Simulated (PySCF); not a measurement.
A calculated (B2PLYP, PySCF 2.14, cc-pVDZ-X2C, the spin-free X2C one-electron Hamiltonian (Gaussian nucleus)) atom or ion has these occupied shells.

```tsv
shell	electrons	orbital energy (eV)	rms radius, mean of both spins (bohr)
1s α	1	-153277.1	0.0127
1s β	1	-153277.0	0.0127
2s α	1	-30089.7	0.0517
2s β	1	-30089.7	0.0517
2p α	3	-24175.1	0.0504
2p β	3	-24175.1	0.0504
3s α	1	-7927.1	0.133
3s β	1	-7927.1	0.133
3p α	3	-6310.6	0.140
3p β	3	-6310.6	0.140
3d α	5	-5013.3	0.130
3d β	5	-5013.3	0.130
4s α	1	-2186.0	0.282
4s β	1	-2186.0	0.282
4p α	3	-1653.7	0.308
4p β	3	-1653.7	0.308
4d α	5	-1161.3	0.322
4d β	5	-1161.3	0.322
4f α	7	-691.18	0.312
4f β	7	-691.17	0.312
5s α	1	-533.57	0.570
5s β	1	-533.51	0.570
5p α	3	-359.22	0.645
5p β	3	-359.19	0.645
5d α	5	-187.12	0.752
5d β	5	-187.09	0.752
6s α	1	-93.634	1.25
6s β	1	-93.431	1.25
6p α	3	-50.786	1.58
6p β	3	-50.597	1.58
5f α	7	-32.992	1.08
5f β	7	-32.952	1.08
7s α	1	-19.778	3.24
```

Name the element and its charge.

Lr²⁺ (lawrencium, charge +2), in [Rn] 5f14 7s1, 2S determinant.
